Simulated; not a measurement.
Ionisation ladder of zirconium, from Zr XIV to Zr XXII. Each ion is in the ground configuration listed by NIST, and IE = E(next ion) - E(this ion). Calculated with a radial shooting solver on a logarithmic mesh with Libxc functionals: non-relativistic Kohn-Sham, r2SCAN, spin-polarised, spherical densities, point nucleus; open shells are filled with parallel spins first (spin-orbit coupling, left out, can overturn this in heavy ions); meta-GGA in the generalised Kohn-Sham scheme; relativity is left out, which matters for an element this heavy.

| species | configuration | E (hartree) | IE, Delta-SCF (eV) | <r> HOMO (bohr) | IE, NIST (eV) | kind | error (eV) |
|---|---|---|---|---|---|---|---|
| Zr XIV | [Ar] 3d9 | -3478.48047 | 477.26 | 0.431 | 470 | theory | +7.3 |
| Zr XV | [Ar] 3d8 | -3460.94137 | 524.93 | 0.422 | 520 | theory | +4.9 |
| Zr XVI | [Ar] 3d7 | -3441.65062 | 573.81 | 0.415 | 573 | theory | +0.8 |
| Zr XVII | [Ar] 3d6 | -3420.56357 | 623.72 | 0.407 | 622 | theory | +1.7 |
| Zr XVIII | [Ar] 3d5 | -3397.64221 | 695.87 | 0.395 | 690 | theory | +5.9 |
| Zr XIX | [Ar] 3d4 | -3372.06950 | 750.64 | 0.388 | 745 | theory | +5.6 |
| Zr XX | [Ar] 3d3 | -3344.48396 | 806.59 | 0.382 | 803 | theory | +3.6 |
| Zr XXI | [Ar] 3d2 | -3314.84217 | 863.64 | 0.376 | 863 | theory | +0.6 |
| Zr XXII | [Ar] 3d1 | -3283.10416 | 921.60 | 0.370 | 922 | theory | -0.4 |

Reference values: NIST Atomic Spectra Database (exp. = measured, semi-emp. = semi-empirical, theory = theoretical value adopted there). The ionisation energy per charge of the ion left behind rises most, in proportion, at Zr XVIII ([Ar] 3d5), from 36.690 to 38.659 eV. Relativity is left out here, which matters for elements this heavy. Open shells are spherical and high-spin; term and fine-structure splittings are not resolved.

Run times: 10 timed runs behind this needed 0.11 to 4.9 s of wall time each (median 0.13 s), on one thread (processor not recorded).
